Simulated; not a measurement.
The seaborgium ion Sg2+, configuration [Rn] 5f14 6d3 7s0.75 7d0.25 (fractional occupations, a model configuration). All-electron calculation, scalar-relativistic Kohn-Sham, r2SCAN, spin-unpolarised, spherical densities, finite nucleus; meta-GGA in the generalised Kohn-Sham scheme; Fermi nuclear charge, rms radius 5.97 fm (estimated from 0.836 A^(1/3) + 0.57 fm). Program: a radial shooting solver on a logarithmic mesh with Libxc functionals. Some entries of the table are withheld. Estimate them.

orbital  occ.  eigenvalue (eV)  <r^2> (bohr^2)
1s          2        -165889.8       0.0001702
2s          2        -32940.03        0.002492
2p          6        -25675.49        0.002455
3s          2        -8716.150         0.01607
3p          6        -6755.341         0.01853
3d         10        -5417.399             (1)
4s          2        -2428.001         0.07220
4p          6        -1790.435         0.08851
4d         10        -1278.152         0.09557
4f         14        -781.5359         0.08823
5s          2        -604.3924          0.2880
5p          6        -397.6267          0.3777
5d         10        -216.3417             (2)
6s          2              (3)             (4)
6p          6              (5)           2.079
5f         14         -49.6678          0.8760
7s       0.75         -22.2249           7.855
6d          3         -21.0060           4.754
7d       0.25          -6.9362           37.22

Answer. 
(1) 3d <r^2> (bohr^2): 0.01570
(2) 5d <r^2> (bohr^2): 0.4969
(3) 6s eigenvalue (eV): -111.5335
(4) 6s <r^2> (bohr^2): 1.310
(5) 6p eigenvalue (eV): -60.5377

The calculation behind this took 0.24 s of wall time on one thread (processor not recorded).
